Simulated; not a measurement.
Input:

Input:
```yaml
crystal:
  periodic: [false, false, false]
  atoms:
    - {symbol: Ta, position_ang: [0.01347492, 0.03043042, 0.01818850]}
    - {symbol: H, position_ang: [-0.66633437, -1.85650560, 0.29574732]}
    - {symbol: H, position_ang: [-0.99807670, 1.39822351, 0.40724257]}
    - {symbol: H, position_ang: [-0.72125467, -1.76799926, -0.50058149]}
    - {symbol: H, position_ang: [-0.32023902, -0.36896754, -1.63594590]}
    - {symbol: H, position_ang: [1.72223583, 0.37382831, 0.10577683]}
basis:
  gaussian:
    orbitals: def2-SVPD
total_charge: 1
magnetization: {spin_polarized: true, initial_magnetization: 1}
correlation: {method: ccsd_t, electrons: outside_noble_gas}
```

Predict the final energy.

-59.07275 Eh (CCSD(T)/def2-SVPD). The basis has 75 functions.

The spin state was set by rule; other spins were not relaxed.
